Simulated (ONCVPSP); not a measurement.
**radium: excitation energies, all-electron against ONCV**

| Property | Result |
| --- | --- |
| Element | radium |
| Generator | ONCVPSP 4.0.1 |
| Type | optimised norm-conserving Vanderbilt (ONCV) |
| Functional | PBE |
| Relativity | non-relativistic |
| Frozen core | [Xe] 4f14 5d10 |
| Valence charge | 10 |
| Reference configuration | 6s2 6p6 7s1 (charge +1) |
| Partial waves | 6s+7s: rc 3.35 bohr, ncon 3, nbas 7, qcut 4.4 1/bohr, 2 projectors; 6p: rc 2.10 bohr, ncon 3, nbas 7, qcut 3.4 1/bohr, 1 projector; d scattering state at 0.05 Ha: rc 3.05 bohr, ncon 4, nbas 8, qcut 2.8 1/bohr, 2 projectors, debl 2.9 Ha |
| Local potential | polynomial inside 2.00 bohr (lpopt 5, dvloc0 4 Ha) |
| Core correction | none |

Energies are relative to the spin-unpolarised reference configuration 6s2 6p6 7s1; without spin polarisation the order of configurations can differ from experiment.

```json
{"valence configuration": "6s2 6p6 7s2", "charge": "0", "ΔE all-electron (eV)": "-4.944", "error AE − PS (meV)": "0.0"}
{"valence configuration": "6s2 6p6 7s0", "charge": "+2", "ΔE all-electron (eV)": "9.151", "error AE − PS (meV)": "+0.1"}
{"valence configuration": "6s2 6p6 7s1.5", "charge": "+0.5", "ΔE all-electron (eV)": "-2.970", "error AE − PS (meV)": "0.0"}
{"valence configuration": "6s2 6p6 6d1 7s0", "charge": "+1", "ΔE all-electron (eV)": "-0.187", "error AE − PS (meV)": "+3.9"}
```

Time and hardware: the ONCVPSP run behind this needed 4.2 s (wall time) on one thread (processor not recorded).
